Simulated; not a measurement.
Born–Oppenheimer molecular dynamics of ClH₃O₃Si (8 atoms, charge 0, multiplicity 1). It starts from a relaxed structure.

Level of theory: RKS PBE0-D4/6-31G.

```
ensemble                      : NVE (velocity Verlet)
time step                     : 0.5 fs
steps asked                   : 250
starting velocities drawn for : 500 K
seed                          : 616539
```

First frame:

```xyz
8
Properties=species:S:1:pos:R:3
Si -0.134 -0.126 0.107
Cl 0.101 0.078 2.234
O 1.314 0.056 -0.730
H 1.967 -0.640 -0.877
O -1.165 1.111 -0.371
H -1.015 1.676 -1.141
O -0.697 -1.684 -0.205
H -1.462 -2.120 0.191
```

(1) What does the run give?

(2) What happens to the structure?

(3) How do temperature and energy run in time?

Results:

(1) The run went to its last step.

```json
{"steps done": "250", "time covered": "125 fs", "mean temperature over the second half": "293 K", "spread of the potential energy over the second half": "4.4 meV per atom", "mean potential energy of the second half above the start": "20.2 meV per atom"}
```

The conserved energy stayed within 0.14 meV per atom of its start (net change 0.02 meV per atom), so the integration is sound. A run of 0.12 ps of so small a system gives no equilibrium averages. Limits of this set-up: no polarisation functions.

(2) The same pairs are bonded in the first frame and the last. Pairs count as bonded within 1.25 times the sum of covalent radii (0.12 Å more for H–H). Another seed would give other details.

(3) 
| time (fs) | T (K) | potential energy less start (eV) | conserved less start (meV/atom) |
| --- | --- | --- | --- |
| 0 | 500 | 0.000 | 0.00 |
| 4 | 430 | 0.054 | 0.01 |
| 8 | 321 | 0.139 | 0.05 |
| 12 | 295 | 0.159 | 0.04 |
| 16 | 291 | 0.163 | 0.07 |
| 20 | 233 | 0.208 | 0.09 |
| 24 | 150 | 0.273 | 0.12 |
| 28 | 131 | 0.287 | 0.13 |
| 32 | 161 | 0.264 | 0.11 |
| 36 | 169 | 0.257 | 0.10 |
| 40 | 134 | 0.285 | 0.09 |
| 44 | 145 | 0.276 | 0.06 |
| 48 | 217 | 0.220 | 0.04 |
| 52 | 264 | 0.183 | 0.01 |
| 56 | 244 | 0.199 | 0.02 |
| 60 | 227 | 0.212 | 0.03 |
| 64 | 267 | 0.181 | 0.03 |
| 68 | 317 | 0.143 | 0.06 |
| 72 | 306 | 0.151 | 0.07 |
| 76 | 227 | 0.212 | 0.11 |
| 80 | 204 | 0.231 | 0.13 |
| 84 | 243 | 0.200 | 0.11 |
| 88 | 259 | 0.187 | 0.10 |
| 92 | 235 | 0.206 | 0.10 |
| 96 | 269 | 0.179 | 0.06 |
| 100 | 346 | 0.120 | 0.05 |
| 104 | 388 | 0.087 | 0.01 |
| 108 | 354 | 0.113 | 0.02 |
| 112 | 332 | 0.130 | 0.03 |
| 116 | 354 | 0.114 | 0.02 |
| 120 | 329 | 0.133 | 0.05 |
| 124 | 261 | 0.186 | 0.07 |

Time of the run: 12 min on 1 thread of Arm Neoverse V2 (shared host), peak memory 0.12 GiB.
